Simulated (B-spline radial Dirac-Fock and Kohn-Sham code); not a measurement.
# Subshell photoionisation cross sections of Fm³⁺ against photon energy

System: the Fm³⁺ ion, configuration [Rn] 5f10 7p1 (not the ground configuration).

Input of the calculation (task.json; shells as n, l, electrons):

```json
{"items": [{
  "Z": 100,
  "q": 3,
  "cfg": [[1, 0, 2], [2, 0, 2], [2, 1, 6], [3, 0, 2], [3, 1, 6], [3, 2, 10], [4, 0, 2], [4, 1, 6], [4, 2, 10], [4, 3, 14], [5, 0, 2], [5, 1, 6], [5, 2, 10], [5, 3, 10], [6, 0, 2], [6, 1, 6], [7, 1, 1]],
  "A": 257,
  "rrms": 5.8852,
  "do": ["binding", "quiet", "photo", "scan"],
  "hv": [71.5, 100, 108.0, 119.0, 1486.9, 1860.0, 5414.7, 6000, 10600.0, 12000, 15000, 33900.0, 40000, 52500.0, 52700.0, 59318.2]
}]}
```

Run with: `python xray_run.py task.json out`

Model: the independent-particle Dirac-Slater model, thresholds from Dirac-Fock. Program: a radial B-spline solver. Values are in kb per electron; a dash marks an energy below the computed threshold.

```tsv
hν (eV)	2p3/2	4p3/2	4d3/2	5p3/2	6s
119	–	–	–	–	52.9
1486.9	–	30.8	42.8	10.0	1.37
1860	–	23.4	33.7	7.08	0.978
5414.7	–	4.18	4.46	1.10	0.173
6000	–	3.44	3.49	0.898	0.145
10600	–	1.07	0.775	0.275	0.0530
12000	–	0.814	0.544	0.209	0.0423
15000	–	0.491	0.282	0.126	0.0279
33900	1.21	0.0644	0.0206	0.0166	0.00555
40000	0.748	0.0413	0.0117	0.0106	0.00393
52500	0.333	0.0195	0.00455	0.00504	0.00219
52700	0.329	0.0193	0.00449	0.00498	0.00218
59318.2	0.230	0.0138	0.00296	0.00357	0.00168
```

At 59318.2 eV the multipoles beyond E1 give 18.7 % of 2p3/2, 17.6 % of 4p3/2, 33.9 % of 4d3/2, 17.5 % of 5p3/2, 1.9 % of 6s.
